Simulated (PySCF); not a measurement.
Bonds: Mo1-C2, Mo1-C4, Mo1-C5, Mo1-C6, Mo1-C7, Mo1-C15, Mo1-C17, Mo1-C18, Mo1-C19, Mo1-C20, Mo1-Br28, Mo1-Br29, C2-C3, C2-C4, C2-C7, C4-C5, C5-C6, C6-C7, C15-C16, C15-C17, C15-C20, C17-C18, C18-C19, C19-C20. C3 carries H8, H9, H10; C4 carries H11; C5 carries H12; C6 carries H13; C7 carries H14; C16 carries H21, H22, H23; C17 carries H24; C18 carries H25; C19 carries H26; C20 carries H27.

Geometry: PBE0-D3(BJ)/def2-SVP; GIAO shifts from PySCF 2.14, gas phase, scalar relativity only through the core potential, averaged over equivalent atoms.

At PBE0/pcSseg-1 (def2-TZVP on Mo) (396 basis functions):
| atoms | δ (ppm) |
| --- | --- |
| C2/C15 | 123.2 |
| C4/C7/C17/C20 | 109.2 |
| C5/C6/C18/C19 | 89.7 |
| C3/C16 | 18.4 |
| H11/H14/H24/H27 | 5.22 |
| H12/H13/H25/H26 | 4.02 |
| H8/H9/H10/H21/H22/H23 | 2.26 |
| Br28/Br29 | -721.0 |

Referencing at the same level of theory: TMS for ¹³C (σ = 184.41 ppm) and ¹H (σ = 31.27 ppm); HBr for ⁷⁹Br (σ = 2584.45 ppm).

Task: Estimate the result of repeating the calculation with B3LYP/pcSseg-1 (def2-TZVP on Mo).

Result: 
| atoms | δ at B3LYP/pcSseg-1 (def2-TZVP on Mo) | change |
| --- | --- | --- |
| C2/C15 | 124.7 | +1.5 |
| C4/C7/C17/C20 | 110.3 | +1.1 |
| C5/C6/C18/C19 | 90.9 | +1.2 |
| C3/C16 | 18.6 | +0.2 |
| H11/H14/H24/H27 | 5.14 | -0.08 |
| H12/H13/H25/H26 | 3.98 | -0.04 |
| H8/H9/H10/H21/H22/H23 | 2.26 | +0.00 |
| Br28/Br29 | -675.8 | +45.2 |

Chemical shifts δ = σref − σ; ¹³C (179.24 ppm), ¹H (31.38 ppm) vs TMS; ⁷⁹Br (2544.71 ppm) vs HBr, all at this level.

The largest change is at Br28/Br29 (bromine bonded to Mo). Cost: 396 basis functions. The order of the carbon signals is the same at both levels.

Mo is described by an effective core potential, so it has no shielding of its own here; spin–orbit effects on the atoms bonded to it, which can be large, are absent, and the values of these neighbours are rough. Relativistic effects, spin–orbit coupling among them, are left out; they matter for Br and for the light atoms bonded to it. The averaged C atoms aren't alike in the static structure (σ from 52 to 105 ppm); the average presumes fast exchange among these sites.

Wall time of the runs with 29 atoms in the input: B3LYP/pcSseg-1 Mo:def2-TZVP NMR shielding, 2.2 min; PBE0/pcSseg-1 Mo:def2-TZVP NMR shielding, 2.4 min. They ran on 2 threads of AMD EPYC 9R45. This isn't a like-for-like benchmark. The hosts were shared with other jobs, which can slow a run.
